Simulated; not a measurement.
Ts I, configuration [Rn] 5f14 6d10 7s2 7p5 (a chosen configuration; the ground configuration is not known).

Method: scalar-relativistic Kohn-Sham, r2SCAN, spin-polarised, spherical densities, finite nucleus; open shells are filled with parallel spins first (spin-orbit coupling, left out, can overturn this in heavy ions); meta-GGA in the generalised Kohn-Sham scheme; Fermi nuclear charge, rms radius 6.13 fm (estimated from 0.836 A^(1/3) + 0.57 fm); computed with a radial shooting solver on a logarithmic mesh with Libxc functionals.

Energy parts (hartree):
total: -52895.7195
kinetic: 73115.5638
electron-nucleus: -143734.9653
Hartree: 18465.8558
exchange-correlation: -742.1737

Orbitals (lengths in bohr, moments of r in powers of bohr; r(90%) holds 90 % of the orbital's charge):
| orbital | occ. | eigenvalue (hartree) | <r^4> | <1/r> | r(90%) |
|---|---|---|---|---|---|
| 1s up | 1 | -7992.558 | 4.633e-08 | 211.8 | 0.0173 |
| 1s down | 1 | -7992.558 | 4.633e-08 | 211.8 | 0.0173 |
| 2s up | 1 | -1667.269 | 5.444e-06 | 49.94 | 0.0601 |
| 2s down | 1 | -1667.268 | 5.444e-06 | 49.94 | 0.0601 |
| 2p up | 3 | -1208.485 | 7.371e-06 | 33.38 | 0.0647 |
| 2p down | 3 | -1208.485 | 7.371e-06 | 33.38 | 0.0647 |
| 3s up | 1 | -452.9774 | 0.0001964 | 17.52 | 0.147 |
| 3s down | 1 | -452.9771 | 0.0001964 | 17.52 | 0.147 |
| 3p up | 3 | -331.1672 | 0.0003176 | 13.10 | 0.166 |
| 3p down | 3 | -331.1670 | 0.0003176 | 13.10 | 0.166 |
| 3d up | 5 | -264.0196 | 0.0002618 | 11.66 | 0.159 |
| 3d down | 5 | -264.0194 | 0.0002618 | 11.66 | 0.159 |
| 4s up | 1 | -133.1581 | 0.003641 | 7.605 | 0.302 |
| 4s down | 1 | -133.1577 | 0.003641 | 7.605 | 0.302 |
| 4p up | 3 | -93.78450 | 0.006311 | 5.996 | 0.347 |
| 4p down | 3 | -93.78412 | 0.006311 | 5.996 | 0.347 |
| 4d up | 5 | -68.19712 | 0.007739 | 5.328 | 0.367 |
| 4d down | 5 | -68.19670 | 0.007739 | 5.328 | 0.367 |
| 4f up | 7 | -45.38918 | 0.006850 | 4.944 | 0.358 |
| 4f down | 7 | -45.38877 | 0.006850 | 4.944 | 0.358 |
| 5s up | 1 | -36.51020 | 0.05142 | 3.601 | 0.583 |
| 5s down | 1 | -36.50905 | 0.05142 | 3.601 | 0.583 |
| 5p up | 3 | -23.34754 | 0.09778 | 2.884 | 0.686 |
| 5p down | 3 | -23.34668 | 0.09777 | 2.884 | 0.686 |
| 5d up | 5 | -13.83518 | 0.1622 | 2.476 | 0.780 |
| 5d down | 5 | -13.83422 | 0.1621 | 2.476 | 0.780 |
| 5f up | 7 | -5.22614 | 0.3255 | 2.067 | 0.931 |
| 5f down | 7 | -5.22482 | 0.3255 | 2.067 | 0.931 |
| 6s up | 1 | -7.66866 | 0.7929 | 1.692 | 1.15 |
| 6s down | 1 | -7.66611 | 0.7936 | 1.691 | 1.16 |
| 6p up | 3 | -3.86865 | 1.970 | 1.293 | 1.45 |
| 6p down | 3 | -3.86767 | 1.967 | 1.293 | 1.45 |
| 6d up | 5 | -1.17921 | 6.784 | 0.9606 | 1.98 |
| 6d down | 5 | -1.17566 | 6.623 | 0.9634 | 1.97 |
| 7s up | 1 | -0.93926 | 23.67 | 0.6905 | 2.71 |
| 7s down | 1 | -0.92055 | 22.92 | 0.6972 | 2.68 |
| 7p up | 3 | -0.24760 | 132.1 | 0.4465 | 4.18 |
| 7p down | 2 | -0.21907 | 143.3 | 0.4430 | 4.26 |

The highest occupied level is 7p down at -5.961 eV. Summed over all electrons, <r^2> = 97.13 bohr^2, which gives a Langevin (diamagnetic) susceptibility term of -76.9 x 10^-6 cm^3/mol. The spin density at the nucleus is -120.6 e/bohr^3 (1s -3.8, 2s 2.5, 3s 2.1, 4s 1.1, 5s 1.6, 6s 3.1, 7s -127.2). Spin moment in Bohr magnetons: 1. The electron density at the nucleus is 6.515e+07 e/bohr^3 (large components only). The density falls to 0.001 e/bohr^3 at r = 4.84 bohr.

The calculation behind this needed 0.44 s of wall time on one thread (processor not recorded).
